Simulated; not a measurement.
Reactions of H$_{8}$O$_{2}$Si$_{3}$ (`O[SiH2]O[SiH2][SiH3]`).

Gas-phase electronic energies from the program, PBE0-D4/def2-TZVP geometries. CCSD(T)/CBS adds triple-zeta CCSD(T) − MP2 to the extrapolated MP2 energy (def2 sets, frozen cores). This one scheme is used for every species, atoms too. Functionals use def2-TZVPP. No spin–orbit coupling; open shells (•) take unrestricted orbitals. Spin–orbit coupling would lower the free atoms: a little for O, Si. Elements past krypton have def2 core potentials. For Te outer-core shells are correlated without core-valence functions, so the limit isn't a true one: a few kJ/mol of doubt a bond, and 10 to 20 or more in all where bonds break to atoms. Each species was taken in one conformer, which may not be the lowest.

```csv
reaction,CCSD(T)/CBS(def2) (kJ/mol)
`O[SiH2]O[SiH2][SiH3]` + `O=C(O)O` → `O=C(O)O[SiH2][SiH3]` + `O[SiH2]O`,16
`O[SiH2]O[SiH2][SiH3]` + CH₃SH → `CS[SiH2][SiH3]` + `O[SiH2]O`,38
`O[SiH2]O[SiH2][SiH3]` + acetaldehyde → `O=CC[SiH2]O` + `O[SiH2][SiH3]`,121
`O[SiH2]O[SiH2][SiH3]` + `C[Te]C(C)=N` → `C[Te][SiH2][SiH3]` + `CC(=N)O[SiH2]O`,?
`O[SiH2]O[SiH2][SiH3]` → 8 H• + 2 O• + 3 Si•,?
`O[SiH2]O[SiH2][SiH3]` + NH₃ → `N[SiH2]O[SiH2][SiH3]` + H₂O,40
`O[SiH2]O[SiH2][SiH3]` → `O[SiH2][SiH2]O[SiH3]`,37
`O[SiH2]O[SiH2][SiH3]` → `O[SiH](O)[SiH2][SiH3]`,?
`O[SiH2]O[SiH2][SiH3]` → `O[SiH2][SiH3]` + `O[SiH]`,316
`O[SiH2]O[SiH2][SiH3]` + `N[Si](O)(O)O` → `O[SiH2]N[Si](O)(O)O` + `O[SiH2][SiH3]`,50
```

Fill in the missing values. (Best estimate.)

The program gave: `O[SiH2]O[SiH2][SiH3]` + `C[Te]C(C)=N` → `C[Te][SiH2][SiH3]` + `CC(=N)O[SiH2]O`: +16.8 kJ/mol; `O[SiH2]O[SiH2][SiH3]` → 8 H• + 2 O• + 3 Si•: +4416.3 kJ/mol; `O[SiH2]O[SiH2][SiH3]` → `O[SiH](O)[SiH2][SiH3]`: +98.6 kJ/mol.

Largest T1 diagnostic: 0.016, for `O[SiH]`.

Wall times of runs on species here (3 to 14 atoms): PBE0-D4/def2-TZVPP single point (20 runs), 0.2 to 19 s each on 2 to 4 threads, plus one NVIDIA H100 GPU for 4 of the runs; PBE0-D4/def2-TZVP vibrational analysis (10 runs), 0.8 s to 4 min each on 2 to 4 threads. They ran on various AMD EPYC, Arm Neoverse and Intel Xeon processors (where recorded). Some hosts and some GPUs were shared, so the times are rough. The program was a development build.
